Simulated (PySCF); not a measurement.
Series: (MgO)n clusters. All species are isolated molecules in the gas phase. Each species was relaxed from one start; no search for lower structures was made at this level. Multiplicities of some members were assumed. All members: neutral, multiplicity 1. Level: PBE0-D3(BJ)/def2-SVP // B3LYP-D3(BJ)/def2-SVP (PySCF), beside PBE-D3(BJ)/def2-SVP // B3LYP-D3(BJ)/def2-SVP (PySCF) at the same geometries.  A name that tells of a start says where the relaxation began, not where it ended. Orbital energies are measured against the vacuum level.

| species | HOMO, PBE (eV) | HOMO, PBE0-D3(BJ) (eV) |
|---|---|---|
| Mg12O12 cluster started as a cage of squares and hexagons | -5.38 | -6.81 |
| Mg3O3 cluster started as a six-membered ring | -5.15 | -6.52 |
| Mg6O6 cluster started as a hexagonal prism | -5.01 | -6.42 |
| Mg4O4 cluster started as a cube | -4.78 | withheld |
| Mg2O2 cluster started as a rhombus | -4.38 | -5.68 |

**Question.** Fit y = a + b·x, y being the HOMO at the first level, to the 4 complete rows by least squares, with x = the PBE value in eV. Give a, b and the rms residual, and predict the withheld value.

**Answer.** Means of the 4 rows: x̄ = -4.98, ȳ = -6.3575 eV. Σ(x − x̄)² = 0.5498 and Σ(x − x̄)(y − ȳ) = 0.617, so b = 1.122 and a = ȳ − b·x̄ = -0.770 eV. The rms residual is 0.020 eV. At x = -4.78 the line gives -6.13 eV. The run for Mg4O4 cluster started as a cube gave -6.15 eV, so the line is off by 0.02 eV, within twice the rms residual.

Codes: PySCF.
